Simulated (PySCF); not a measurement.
F3OSi, charge -1, singlet, geometry from GFN2-xTB (a state made from the parent by changing its charge) (in this run its highest filled SCF level lies above zero, so its values depend strongly on the basis, on diffuse functions most of all); CAMB3LYP/STO-3G run with PySCF.

The PySCF input:
```python
from pyscf import gto, scf, dft

mol = gto.Mole()
mol.atom = '''
    O     1.68604415   -0.18233265    0.20883103
    Si    0.18845408   -0.02037985    0.02334165
    F    -0.41733793    1.45603699   -0.31194062
    F    -0.81254396   -0.40873416    1.25069193
    F    -0.56197481   -0.85352738   -1.16068814
'''
mol.basis = 'sto-3g'
mol.charge = -1
mol.verbose = 4
mol.build()

mf = dft.RKS(mol)
mf.xc = 'camb3lyp'
mf.grids.atom_grid = (99, 590)
mf.grids.prune = None
mf.kernel()
```

It wrote (shortened):

```
PySCF version 2.14.0

[INPUT] verbose = 4
[INPUT] num. atoms = 5
[INPUT] num. electrons = 50
[INPUT] charge = -1
[INPUT] spin (= nelec alpha-beta = 2S) = 0
[INPUT] symmetry False subgroup None
[INPUT] Mole.unit = angstrom
[INPUT] Symbol           X                Y                Z      unit          X                Y                Z       unit  Magmom
[INPUT]  1 O      1.686044150000  -0.182332650000   0.208831030000 AA    3.186161677425  -0.344558772066   0.394633453011 Bohr   0.0
[INPUT]  2 Si     0.188454080000  -0.020379850000   0.023341650000 AA    0.356126598257  -0.038512334960   0.044109325795 Bohr   0.0
[INPUT]  3 F     -0.417337930000   1.456036990000  -0.311940620000 AA   -0.788654389093   2.751511138336  -0.589482338927 Bohr   0.0
[INPUT]  4 F     -0.812543960000  -0.408734160000   1.250691930000 AA   -1.535485548570  -0.772395620154   2.363465213904 Bohr   0.0
[INPUT]  5 F     -0.561974810000  -0.853527380000  -1.160688140000 AA   -1.061978479804  -1.612932988018  -2.193382700631 Bohr   0.0

nuclear repulsion = 255.961250633108
number of shells = 17
number of NR pGTOs = 87
number of NR cGTOs = 29
basis = sto-3g
ecp = {}

******** <class 'pyscf.dft.rks.RKS'> ********
method = RKS
initial guess = minao
damping factor = 0
level_shift factor = 0
DIIS = <class 'pyscf.scf.diis.CDIIS'>
diis_start_cycle = 1
diis_space = 8
diis_damp = 0
SCF conv_tol = 1e-09
SCF conv_tol_grad = None
SCF max_cycles = 50
direct_scf = True
direct_scf_tol = 1e-13
XC library pyscf.dft.libxc version 7.1.2
    S. Lehtola, C. Steigemann, M. J. T. Oliveira, and M. A. L. Marques,  SoftwareX 7, 1–5 (2018)
XC functionals = camb3lyp
    T. Yanai, D. P. Tew, and N. C. Handy,  Chem. Phys. Lett. 393, 51 (2004)
radial grids:
    Treutler-Ahlrichs [JCP 102, 346 (1995); DOI:10.1063/1.469408] (M4) radial grids

becke partition: Becke, JCP 88, 2547 (1988); DOI:10.1063/1.454033
pruning grids: None
grids dens level: 3
symmetrized grids: False
atomic radii adjust function: <function treutler_atomic_radii_adjust>
User specified grid scheme (99, 590)
small_rho_cutoff = 0
Set gradient conv threshold to 3.16228e-05
Initial guess from minao.
tot grids = 292056
init E= -655.603013402763
  HOMO = -0.474423204024825  LUMO = 0.0302055714416108  gap/eV = 13.73165
cycle= 1 E= -654.946042713784  delta_E= 0.657  |g|=  0.8  |ddm|= 2.93
  HOMO = 0.306606879609563  LUMO = 0.6172864672127  gap/eV = 8.45402
cycle= 2 E= -654.826996176179  delta_E= 0.119  |g|= 1.21  |ddm|= 2.73
  HOMO = 0.126628201247565  LUMO = 0.621553197516211  gap/eV = 13.46760
cycle= 3 E= -655.203451186539  delta_E= -0.376  |g|= 0.19  |ddm|= 1.66
  HOMO = 0.169133463401171  LUMO = 0.635569901250707  gap/eV = 12.69238
cycle= 4 E= -655.215985572517  delta_E= -0.0125  |g|= 0.0342  |ddm|= 0.335
  HOMO = 0.154101595660118  LUMO = 0.635736634590719  gap/eV = 13.10596
cycle= 5 E= -655.216409170844  delta_E= -0.000424  |g|= 0.00204  |ddm|= 0.0554
  HOMO = 0.154909495747145  LUMO = 0.636018771324767  gap/eV = 13.09165
cycle= 6 E= -655.216411485786  delta_E= -2.31e-06  |g|= 0.000395  |ddm|= 0.00553
  HOMO = 0.155016071832737  LUMO = 0.636008812247103  gap/eV = 13.08848
cycle= 7 E= -655.216411561555  delta_E= -7.58e-08  |g|= 2.49e-05  |ddm|= 0.00103
  HOMO = 0.155020590467586  LUMO = 0.636007517649869  gap/eV = 13.08832
cycle= 8 E= -655.21641156222  delta_E= -6.66e-10  |g|= 3.49e-06  |ddm|= 0.000127
  HOMO = 0.155018620426798  LUMO = 0.636007772962202  gap/eV = 13.08838
Extra cycle  E= -655.216411562222  delta_E= -2.16e-12  |g|= 3.84e-06  |ddm|= 1.1e-05
converged SCF energy = -655.216411562222
```
